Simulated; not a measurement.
All-electron atom: neutral tin in [Kr] 4d9 5s2 5p2 6s1 (not the ground configuration). All-electron calculation, scalar-relativistic Kohn-Sham, PBE, spin-polarised, spherical densities, point nucleus; open shells are filled with parallel spins first (spin-orbit coupling, left out, can overturn this in heavy ions). Program: a radial shooting solver on a logarithmic mesh with Libxc functionals.

Local quantities along the radius. ELF = 1/(1 + alpha^2) is the electron localisation function; alpha = (tau - tau_W)/tau_unif compares the Pauli kinetic energy density with that of the uniform gas (summed over spins); 4 pi r^2 rho is in e/bohr; -r V(r) is the screened charge that the Kohn-Sham potential of spin up presents (atomic units). tau is taken from the large components.

r (bohr)    ELF     alpha  4 pi r^2 rho  -r V(r)
0.001635  0.999   0.02334         3.676    49.63
0.001934  0.999   0.02386         4.877    49.55
0.002269  0.999   0.02461         6.351    49.47
0.002663  0.999   0.02567         8.224    49.37
0.00315   0.999   0.02721         10.71    49.24
0.003697  0.999   0.02918         13.65    49.10
0.004339  0.999   0.03180         17.25    48.94
0.005132  0.999   0.03550         21.78    48.74
0.006023  0.998   0.04026         26.83    48.51
0.007124  0.998   0.04713         32.86    48.24
0.008361  0.997   0.05632         39.14    47.93
0.009811  0.995   0.06942         45.65    47.58
0.01161   0.992   0.08981         52.28    47.15
0.01362   0.986    0.1195         57.82    46.67
0.01598   0.973    0.1661         61.98    46.13
0.01891   0.943    0.2460         64.29    45.49
0.02219   0.878    0.3725         64.23    44.79
0.02625   0.742    0.5898         62.07    43.95
0.0308    0.554    0.8977         58.94    43.05
0.03614   0.389     1.252         56.33    42.05
0.04276   0.316     1.470         56.08    40.87
0.05018   0.352     1.356         59.51    39.63
0.05936   0.486     1.028         66.85    38.23
0.06965   0.640    0.7503         75.25    36.77
0.08174   0.737    0.5975         81.44    35.16
0.09669   0.752    0.5743         81.90    33.33
0.1135    0.670    0.7023         75.68    31.46
0.1332    0.488     1.024         65.94    29.48
0.1575    0.329     1.429         58.09    27.29
0.1848    0.342     1.388         57.49    25.16
0.2187    0.521    0.9585         63.14    22.92
0.2566    0.698    0.6582         67.80    20.77
0.3011    0.768    0.5498         64.53    18.63
0.3562    0.716    0.6302         51.10    16.46
0.418     0.477     1.047         34.89    14.48
0.4906    0.214     1.915         23.52    12.55
0.5803    0.247     1.746         20.39    10.73
0.681     0.555    0.8949         22.28    9.163
0.8056    0.747    0.5815         23.07    7.569
0.9453    0.745    0.5857         19.97    6.184
1.109     0.632    0.7626         14.52    4.993
1.312     0.434     1.143         9.125    3.974
1.54      0.295     1.545         5.718    3.213
1.822     0.304     1.511         3.790    2.625
2.138     0.455     1.095         2.763    2.221
2.509     0.603    0.8115         1.983    1.883
2.968     0.576    0.8585         1.270    1.553
3.483     0.356     1.345        0.7522    1.267
4.087     0.172     2.197        0.4410    1.038
4.835     0.172     2.191        0.2938   0.8544
5.673     0.440     1.129        0.2390   0.8316
6.711     0.855    0.4123        0.1901   0.7796
7.876     0.975    0.1616        0.1275   0.6244
9.242     0.995   0.06800       0.06877   0.5098
10.93     0.999   0.02808       0.02820   0.4575
12.83     1.000   0.01218      0.009188   0.4009
15.06     1.000  0.005425      0.002150   0.2915
17.81     1.000  0.002374     0.0003103   0.1683

On this mesh the ELF has minima near r = 0.043, 0.16, 0.49, 1.5, 4.1 bohr, which separate the shells, and maxima near 0.097 (0.75), 0.30 (0.77), 0.81 (0.75), 2.5 (0.60).

The run behind this took 0.23 s of wall time on one thread (processor not recorded).
